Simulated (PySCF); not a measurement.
Intended: C₂H₅Br₂NSi (SMILES C=C[Si](N)(Br)Br), singlet, at a GFN2-xTB geometry, CASSCF(4,5)/STO-3G run with PySCF.

PySCF was given this input:
```python
from pyscf import gto, scf, mcscf
import numpy

mol = gto.Mole()
mol.atom = '''
    C    -0.217567    2.002424   -2.198413
    C    -0.489154    0.721243   -2.014319
    Si    0.117450   -0.299491   -0.569224
    N     0.866740   -1.734678   -1.110487
    Br    1.426567    0.967390    0.730727
    Br   -1.560614   -0.997736    0.715141
    H     0.400393    2.564001   -1.514836
    H    -0.599295    2.552706   -3.043500
    H    -1.117338    0.202551   -2.725858
    H     0.917704   -2.552167   -0.526318
    H     1.619040   -1.711356   -1.775912
'''
mol.basis = 'sto-3g'
mol.charge = 0
mol.spin = 0
mol.verbose = 3
mol.build()

mf = scf.RHF(mol)
mf.kernel()
mc = mcscf.CASSCF(mf, 5, 5)
mc.fix_spin_(ss=0.0)
mc.kernel()
occ = numpy.linalg.eigvalsh(mc.fcisolver.make_rdm1(mc.ci, mc.ncas, mc.nelecas))[::-1]
ss = mc.fcisolver.spin_square(mc.ci, mc.ncas, mc.nelecas)[0]
print('natural occupations', occ.round(4), ' <S^2>', round(ss, 4))
```

The log (banner, timings and long lists left out):

```
converged SCF energy = -5506.48674209533
Traceback (most recent call last):
  File "input.py", line 28, in <module>
  File "site-packages/pyscf/mcscf/mc1step.py", line 870, in kernel
  File "site-packages/pyscf/mcscf/casci.py", line 875, in check_sanity
  File "site-packages/pyscf/mcscf/casci.py", line 825, in ncore
AssertionError
```

Q: Diagnose this run.

A: The active electrons leave an odd number for the core. The run stops with an error: `AssertionError`. Mend: 4 active electrons.
```diff
 mf.kernel()
-mc = mcscf.CASSCF(mf, 5, 5)
+mc = mcscf.CASSCF(mf, 5, 4)
 mc.fix_spin_(ss=0.0)
```
The mended run converges to -5506.53833 Eh.
